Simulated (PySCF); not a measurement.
Planning a shielding job on `CCC[Si](P)(P)Cl`.

Method: GIAO PBE0/pcSseg-1 NMR shielding, non-relativistic, gas phase (PySCF 2.14.0, density-fitted response routines). Geometry: GFN2-xTB. Work: shieldings, charges and field gradients, density fitting. The command runs a driver script over a list of jobs; the input below is this job's line of settings and its coordinates in Å.

Command:
```bash
OMP_NUM_THREADS=1 python probes_run.py task.json out
```

Input:
```
{"job": {"kind": "nmr", "xc": "PBE0", "basis": "pcSseg-1"}, "charge": 0, "multiplicity": 1}
C      1.865971     0.332465     0.759728
C      1.561210    -0.762359    -0.251961
C      0.591549    -0.294356    -1.331903
Si    -1.168990     0.053591    -0.662144
P     -1.719744    -1.725364     0.644989
P     -1.276374     2.159989     0.203605
Cl    -2.436649     0.020035    -2.277401
H      0.963101     0.629228     1.292430
H      2.266368     1.211232     0.258916
H      2.596474    -0.010510     1.488887
H      1.131796    -1.628108     0.263496
H      2.493822    -1.087824    -0.719782
H      0.517754    -1.063737    -2.102444
H      0.988948     0.600241    -1.813923
H     -1.294993    -1.132559     1.824180
H     -3.031130    -1.322128     0.845365
H     -1.409824     1.747978     1.522198
H     -2.648047     2.278504     0.044107
```

Hardware: an Arm Neoverse V2 with one thread, shared host. PySCF's memory limit was set to 1040 MB.

The basis has 202 functions.

Problem. Which is nearest to the wall time?
A. 4.5 s
B. 4.8 min
C. 36 s

Solution. C. The run took 36 s. The SCF took 12 cycles.

Problem. How much memory does it need at the peak?

Solution. About 1.0 GiB. Peak memory is the resident size of the whole Python process, interpreter and libraries included.

Problem. At this speed, how long would 20000 such jobs take on 96 cores, one job a core?

Solution. 20000/96 gives 209 rounds of 36 s, about 2.1 h of wall time and 200 core-hours, if the jobs don't slow each other.

The SCF part of the output:
```
coarse grid: 16576 points
cycle   1  E = -1552.5584856851  dE =  4.182e-01  |g| = 4.347e-01  |ddm| = 3.740e+00
cycle   2  E = -1552.5446740656  dE =  1.381e-02  |g| = 5.008e-01  |ddm| = 1.017e+00
cycle   3  E = -1552.6107577835  dE = -6.608e-02  |g| = 3.744e-02  |ddm| = 5.741e-01
cycle   4  E = -1552.6110734073  dE = -3.156e-04  |g| = 1.804e-02  |ddm| = 7.073e-02
cycle   5  E = -1552.6111600010  dE = -8.659e-05  |g| = 3.264e-03  |ddm| = 2.591e-02
cycle   6  E = -1552.6111623467  dE = -2.346e-06  |g| = 1.262e-03  |ddm| = 4.443e-03
final grid: 140240 points
cycle   7  E = -1552.6518646586  dE = -4.052e-05  |g| = 8.233e-03  |ddm| = 3.311e-02
cycle   8  E = -1552.6518574536  dE =  7.205e-06  |g| = 9.564e-03  |ddm| = 1.699e-02
cycle   9  E = -1552.6518812465  dE = -2.379e-05  |g| = 7.904e-04  |ddm| = 9.884e-03
cycle  10  E = -1552.6518813861  dE = -1.396e-07  |g| = 2.447e-04  |ddm| = 1.294e-03
cycle  11  E = -1552.6518814024  dE = -1.625e-08  |g| = 4.312e-05  |ddm| = 3.345e-04
cycle  12  E = -1552.6518814028  dE = -3.870e-10  |g| = 1.504e-05  |ddm| = 6.515e-05
converged SCF energy = -1552.6518814028
```

On the final grid dE counts from the start density on that grid.

Times come from a shared host and carry two figures at best.
